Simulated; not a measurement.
The calcium ion Ca3+, 17 electrons, occupied as [He] 2s2 2p5 3s2 3p5 4f1 (not the ground configuration).

All-electron calculation, scalar-relativistic Kohn-Sham, PBEsol, spin-polarised, spherical densities, finite nucleus; open shells are filled with parallel spins first; Fermi nuclear charge, rms radius 3.4776 fm. Program: a radial shooting solver on a logarithmic mesh with Libxc functionals.

Energy parts (eV):
| part | energy |
|---|---|
| total | -18039.297 |
| kinetic | 18164.458 |
| electron-nucleus | -41886.480 |
| Hartree | 6564.967 |
| exchange-correlation | -882.242 |

Orbitals (lengths in bohr, moments of r in powers of bohr):
orbital,occ.,eigenvalue (eV),<r>
1s up,1,-4048.160,0.07689
1s down,1,-4044.910,0.07684
2s up,1,-495.3846,0.3576
2s down,1,-490.2377,0.3585
2p up,3,-420.0932,0.3187
2p down,2,-414.0381,0.3200
3s up,1,-96.0961,1.058
3s down,1,-94.0520,1.064
3p up,3,-75.7898,1.106
3p down,2,-73.7632,1.115
3d up,0,-44.9332,1.195
3d down,0,-43.1664,1.214
4s up,0,-29.4895,2.657
4s down,0,-28.4271,2.596
4p up,0,-24.3507,2.961
4f up,1,-12.0589,4.204
5f up,0,-6.8482,7.641

The highest occupied level is 4f up at -12.059 eV. The configuration is held as typed, so some empty levels lie below it. Spin moment in Bohr magnetons: 3.

Run time: the calculation behind this took 0.13 s (wall time) on one thread (processor not recorded).
